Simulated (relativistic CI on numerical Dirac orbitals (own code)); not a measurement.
**Electric-dipole transitions in Cf XXVIII**

Method of calculation: Dirac-Coulomb-Breit CI, orbitals from a KLI potential per configuration, model QED, unscaled Slater integrals (own radial code, finite nucleus).

CI space (outside the closed core [Kr] 4d10 4f14): 5s²5p⁶5d³, 5s²5p⁶5d²5f, 5s²5p⁵5d⁴, 5s²5p⁶5d²6s, 5s²5p⁶5d²5g, 5s5p⁶5d⁴, 5s²5p⁵5d³5f, 5s²5p⁶5d²6p, 5s²5p⁶5d5f6s, 5s²5p⁵5d³5g, 5s5p⁶5d³5f, 5s²5p⁶5d6s6p, 5s²5p⁶5d²6d, 5s²5p⁵5d³6s, 5s²5p⁶5d5f5g, 5s5p⁶5d³5g, 5s²5p⁶5d²6f, 5s²5p⁶5d²7s, 5s²5p⁶5d5g6p, 5s²5p⁶5d²7p, 5s²5p⁶5d²6g, 5s²5p⁶5d²7d, 5s²5p⁶5d5f², 5s²5p⁶5f³, 5s²5p⁶5f²6s, 5s²5p⁶5f²5g, 5s²5p⁵5d5f³, 5s²5p⁶5d6s², 5s²5p⁶5f6s², 5s²5p⁶5g6s², 5s²5p⁵5d5f6s², 5s²5p⁶5d6p², 5s²5p⁶5f6p², 5s²5p⁶6s6p², 5s²5p⁶5g6p², 5s²5p⁵5d5f6p². Double excitations out of closed p, d and f shells are left out; levels of such configurations are missing from the list, as are those of other unlisted configurations, and high levels can miss mixing partners. These lack a partner that the ground configuration has and come out too high: 5s²5p⁶5d²6p, 5s²5p⁵5d³5g, 5s5p⁶5d³5f, 5s²5p⁶5d²6d, 5s²5p⁵5d³6s.

| λ vac (Å) | Lower | Upper | A (s⁻¹) | log gf | S velocity/length |
| --- | --- | --- | --- | --- | --- |
| 51.929 | 5s²5p⁶5d³ ²H9/2 [5] | 5s²5p⁵5d⁴ ²G°7/2 [263] | 1.70e+12 | 0.74 | 0.88 |
| 52.585 | 5s²5p⁶5d³ ²H11/2 [13] | 5s²5p⁵5d⁴ ²H°11/2 [290] | 3.52e+12 | 1.24 | 0.80 |
| 52.626 | 5s²5p⁶5d³ ²H11/2 [13] | 5s²5p⁵5d⁴ ²G°9/2 [289] | 2.44e+12 | 1.01 | 0.90 |
| 52.628 | 5s²5p⁶5d³ ⁴P5/2 [12] | 5s²5p⁵5d⁴ ⁴D°7/2 [287] | 2.43e+12 | 0.91 | 0.80 |
| 52.778 | 5s²5p⁶5d³ ⁴F3/2 [1] | 5s²5p⁵5d⁴ ⁴D°1/2 [239] | 5.14e+12 | 0.63 | 0.84 |
| 53.157 | 5s²5p⁶5d³ ²G9/2 [17] | 5s²5p⁵5d⁴ ²H°11/2 [329] | 3.48e+12 | 1.25 | 0.81 |
| 53.176 | 5s²5p⁶5d³ ²G9/2 [17] | 5s²5p⁵5d⁴ ⁴F°9/2 [328] | 3.15e+12 | 1.13 | 0.84 |
| 53.177 | 5s²5p⁶5d³ ²G9/2 [17] | 5s²5p⁵5d⁴ ²F°7/2 [327] | 2.93e+12 | 1.00 | 0.88 |
| 54.336 | 5s²5p⁶5d³ ⁴F5/2 [2] | 5s²5p⁵5d⁴ ⁴D°3/2 [247] | 2.16e+12 | 0.58 | 0.85 |
| 54.342 | 5s²5p⁶5d³ ²H9/2 [5] | 5s²5p⁵5d⁴ ²H°9/2 [250] | 2.70e+12 | 1.08 | 0.83 |
| 54.344 | 5s²5p⁶5d³ ²G7/2 [4] | 5s²5p⁵5d⁴ ⁴F°7/2 [249] | 1.63e+12 | 0.76 | 0.85 |
| 56.005 | 5s²5p⁶5d³ ²H11/2 [13] | 5s²5p⁵5d⁴ ²I°13/2 [264] | 1.29e+12 | 0.93 | 0.82 |
| 66.530 | 5s²5p⁶5d³ ⁴F5/2 [2] | 5s²5p⁶5d²5f ⁴G°7/2 [185] | 1.28e+12 | 0.83 | 0.85 |
| 66.794 | 5s²5p⁶5d³ ²G7/2 [4] | 5s²5p⁶5d²5f ²H°9/2 [198] | 2.63e+12 | 1.25 | 0.88 |
| 66.810 | 5s²5p⁶5d³ ⁴F3/2 [1] | 5s²5p⁶5d²5f ⁴G°5/2 [144] | 3.37e+12 | 1.13 | 0.86 |
| 66.948 | 5s²5p⁶5d³ ²H9/2 [5] | 5s²5p⁶5d²5f ²I°11/2 [194] | 3.46e+12 | 1.45 | 0.89 |
| 67.146 | 5s²5p⁶5d³ ⁴F5/2 [2] | 5s²5p⁶5d²5f ⁴G°5/2 [181] | 1.65e+12 | 0.83 | 0.85 |
| 67.514 | 5s²5p⁶5d³ ²G7/2 [4] | 5s²5p⁶5d²5f ⁴G°7/2 [185] | 9.50e+11 | 0.72 | 0.84 |
| 67.908 | 5s²5p⁶5d³ ⁴F3/2 [1] | 5s²5p⁶5d²5f ⁴F°3/2 [134] | 2.55e+12 | 0.85 | 0.88 |
| 68.397 | 5s²5p⁶5d³ ²D5/2 [7] | 5s²5p⁶5d²5f ²F°7/2 [205] | 1.54e+12 | 0.94 | 0.92 |
| 68.848 | 5s²5p⁶5d³ ⁴F7/2 [8] | 5s²5p⁶5d²5f ⁴G°9/2 [208] | 1.44e+12 | 1.01 | 0.88 |
| 68.859 | 5s²5p⁶5d³ ²H11/2 [13] | 5s²5p⁶5d²5f ²I°13/2 [219] | 2.58e+12 | 1.41 | 0.93 |
| 69.118 | 5s²5p⁶5d³ ⁴F9/2 [9] | 5s²5p⁶5d²5f ⁴G°11/2 [211] | 1.58e+12 | 1.13 | 0.90 |
| 69.129 | 5s²5p⁶5d³ ²D5/2 [7] | 5s²5p⁶5d²5f ²D°5/2 [196] | 1.44e+12 | 0.79 | 0.86 |
| 69.329 | 5s²5p⁶5d³ ⁴F9/2 [9] | 5s²5p⁶5d²5f ⁴G°9/2 [208] | 1.10e+12 | 0.90 | 0.85 |
| 69.349 | 5s²5p⁶5d³ ²F7/2 [15] | 5s²5p⁶5d²5f ²G°9/2 [220] | 1.88e+12 | 1.13 | 0.91 |
| 69.752 | 5s²5p⁶5d³ ²D5/2 [14] | 5s²5p⁶5d²5f ²F°7/2 [218] | 1.62e+12 | 0.98 | 0.91 |
| 71.992 | 5s²5p⁶5d³ ²H9/2 [5] | 5s²5p⁶5d²5f ²G°9/2 [159] | 8.41e+11 | 0.82 | 0.85 |
| 73.762 | 5s²5p⁶5d³ ²G9/2 [17] | 5s²5p⁶5d²5f ²H°11/2 [225] | 1.39e+12 | 1.13 | 0.97 |
| 75.631 | 5s²5p⁶5d³ ²G9/2 [17] | 5s²5p⁶5d²5f ²G°9/2 [215] | 1.18e+12 | 1.00 | 0.88 |

Terms are leading LS components. Brackets give the number of a level in order of energy, since labels repeat. The list gives strong lines, with weight on those to low levels, among the lowest 400 of 9221 levels, so that lines to higher ones, which can be the strongest, are missing. Levels whose partners in the same complex of configurations lie outside the list can be far off, and so can their lines. Rates are taken at the computed energies, electric ones in the length gauge. A velocity-to-length ratio far from 1 marks an uncertain rate.

At this charge energies of transitions that change n are usually good to better than 1 %, and those within a shell (Δn = 0) to a few per cent. Terms inside the open d or f shell come out 10 to 20 % too wide with unscaled integrals.

LS names give the leading component of a level, which can be under half, so a name can repeat, a term be missing and a line seem to break the LS rules.

The calculation behind this took 15 s of wall time on one thread of Arm Neoverse V1. The host was shared with other jobs, which can slow a run.
